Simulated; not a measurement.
Harmonic frequencies (cm⁻¹) at PBE0-D4/def2-TZVP from the program: 56, 253, 297, 306, 410, 479, 541, 562, 643, 646, 674, 734, 769, 955, 1084, 1127, 1130, 1425, 1911, 1912, 2572, 2662, 3111, 3194.

Each molecule was computed in one conformer, which needn't be the lowest.

Task: Which molecule is it?
A. `B[SiH](N)F`
B. `[BH2][SnH2][CH2]Cl`
C. `C[SiH2][AsH2]`
D. `[SiH3]B1C[SiH2]1`

Result: B.

Wall times of runs on species here: PBE0-D4/def2-TZVP vibrational analysis (4 runs), 87 s to 2.8 min each. They ran on 2 to 4 threads of various Arm Neoverse and Intel Xeon processors. Shared hosts; development build.
